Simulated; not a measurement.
Values are calculated unless marked as measured or tabulated.
The polonium ion Po+, configuration [Hg] 6p3 (the NIST ground configuration). Level of theory: Dirac Kohn-Sham, PBEsol, spin-unpolarised, spherical densities, finite nucleus; open shells fill j = l - 1/2 first; Fermi nuclear charge, rms radius 5.5628 fm (a radial shooting solver on a logarithmic mesh with Libxc functionals).

Unscreened Slater integrals over Kohn-Sham orbitals (cm^-1). Large and small components are both included.

integral,value
"F0(6p3/2,6p3/2)",72558
"F2(6p3/2,6p3/2)",39251
"F0(6p3/2,6p1/2)",76671
"G2(6p3/2,6p1/2)",40030
"F0(6p3/2,6s1/2)",81760
"G1(6p3/2,6s1/2)",47489
"F0(6p3/2,5d5/2)",90086
"F2(6p3/2,5d5/2)",27056
"G1(6p3/2,5d5/2)",9427.1
"G3(6p3/2,5d5/2)",8232.0
"F0(6p1/2,6p1/2)",81848
"F0(6p1/2,6s1/2)",88496
"G1(6p1/2,6s1/2)",58857
"F0(6p1/2,5d5/2)",100140
"G3(6p1/2,5d5/2)",12710
"F0(6s1/2,6s1/2)",97557
"F0(6s1/2,5d5/2)",115500
"G2(6s1/2,5d5/2)",23902
"F0(5d5/2,5d5/2)",166050
"F2(5d5/2,5d5/2)",87052
"F4(5d5/2,5d5/2)",58353

Run time: the calculation behind this needed 0.19 s of wall time on one thread (processor not recorded).
